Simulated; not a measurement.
Frontier orbitals of CH6AlB2F.

```xyz
11

B    -0.287    1.311    0.674
B    -0.786    0.133   -0.168
C    -1.206   -1.074   -0.995
Al    1.545    0.265    0.762
F     2.250   -0.253   -0.653
H     0.479    2.101    0.135
H    -0.599    1.499    1.816
H    -1.345   -1.953   -0.355
H    -2.123   -0.907   -1.563
H    -0.398   -1.323   -1.694
H     2.471    0.201    2.042
```

Total charge 0; spin multiplicity 1. The bonds changed during the relaxation, so this is another structure than the one it started from. The structure was optimised at the PBE0-D4/def2-TZVP level. It is one conformer, not always the lowest. Basis def2-TZVPP, the Gaussian-basis code of the program.

Orbital energies of one run (eV). Highest occupied ones, from the top: -9.31, -12.44, -12.72, -12.87, -14.28, -14.37, -15.22, -15.28, -15.51, -15.77, -19.28, -24.14, -34.06, -75.12. Empty: 0.69, 0.95, 1.88, 2.31, 3.29, 3.59.

(1) Which functional gave them?
A. LC-ωPBE
B. r2SCAN0
C. BHLYP
D. HSE06 (plane-wave form)

## Answers

(1) A. HOMO energies: LC-ωPBE -9.31, r2SCAN0 -6.93, HSE06 -6.42, BHLYP -7.67 eV.

LC-ωPBE has ω = 0.4 bohr⁻¹.

Wall-clock times of runs on this molecule (11 atoms): LC-wPBE/def2-TZVPP single point, 2.8 s; PBE0-D4/def2-TZVPP single point, 2.8 s; PBE0-D4/def2-TZVP relaxation, 42 s; PBE0-D4/def2-TZVP vibrational analysis, 2.3 min. They ran on 4 threads (processor not recorded). The program was a development build.
